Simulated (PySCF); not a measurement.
## Substituent effects on chemical shifts

Parent skeleton `[SiH3:1][O:2][SiH2:3][SiH3:4]`; one hydrogen on atom 4 is replaced by X. Hydrogens on one atom are averaged.

Rapidly exchanging positions averaged, isolated molecule, single conformer, non-relativistic. GFN2-xTB geometry; NMR shieldings at PBE0/pcSseg-1/GIAO; PySCF.

δ = σ(ref) − σ, references computed at the same level: TMS for ²⁹Si and ¹H; H2O for ¹⁷O.

Parent (X = H): Si1 -42.9, O2 -15.9, Si3 -28.1, Si4 -121.0, H(Si1) 5.07, H(Si3) 5.66, H(Si4) 3.42 ppm. Effects are Δδ = δ(X) − δ(H), positive for deshielding.

Known members:
```
    X   Si1    O2   Si3    Si4  H(Si1)  H(Si3)  H(Si4)
allyl  -0.5  -2.0  -1.4  +46.6   -0.04   +0.08   +0.65
  nPr  -1.2  +2.5  -1.5  +41.0   -0.02   +0.02   +0.65
N=CH2  -0.6  +3.0  -2.6  +60.5   -0.04   -0.08   +2.03
```

Four more derivatives gave (Δδ, ppm):
```json
{"compound": "1", "Si1": "+0.1", "O2": "+1.8", "Si3": "-0.4", "Si4": "+61.9", "H(Si1)": "-0.01", "H(Si3)": "+0.05", "H(Si4)": "+0.48"}
{"compound": "2", "Si1": "+2.7", "O2": "+9.7", "Si3": "-0.7", "Si4": "+32.3", "H(Si1)": "+0.04", "H(Si3)": "+0.13", "H(Si4)": "+1.05"}
{"compound": "3", "Si1": "+2.7", "O2": "+4.9", "Si3": "-5.9", "Si4": "+51.9", "H(Si1)": "-0.06", "H(Si3)": "-0.24", "H(Si4)": "+1.47"}
{"compound": "4", "Si1": "-4.2", "O2": "+27.2", "Si3": "-28.2", "Si4": "+84.4", "H(Si1)": "-0.09", "H(Si3)": "-0.17", "H(Si4)": "+1.63"}
```

Problem. Their substituents are COCF3, OCOCH3, SH, iPr. Which is which?

Solution. 1: X = iPr (CC(C)[SiH2][SiH2]O[SiH3]); 2: X = COCF3 (O=C([SiH2][SiH2]O[SiH3])C(F)(F)F); 3: X = SH ([SiH3]O[SiH2][SiH2]S); 4: X = OCOCH3 (CC(=O)O[SiH2][SiH2]O[SiH3]).

Experimental scales use liquid or dissolved standards, which lie at an offset from isolated H2O (liquid H2O: subtract about 36 ppm).

Run times: 8 timed runs behind this (PBE0/pcSseg-1 NMR shielding; inputs of 12 to 21 atoms) needed 17 to 89 s of wall time each (median 69 s), on one thread of Arm Neoverse N1. The hosts were shared with other jobs, which can slow a run.
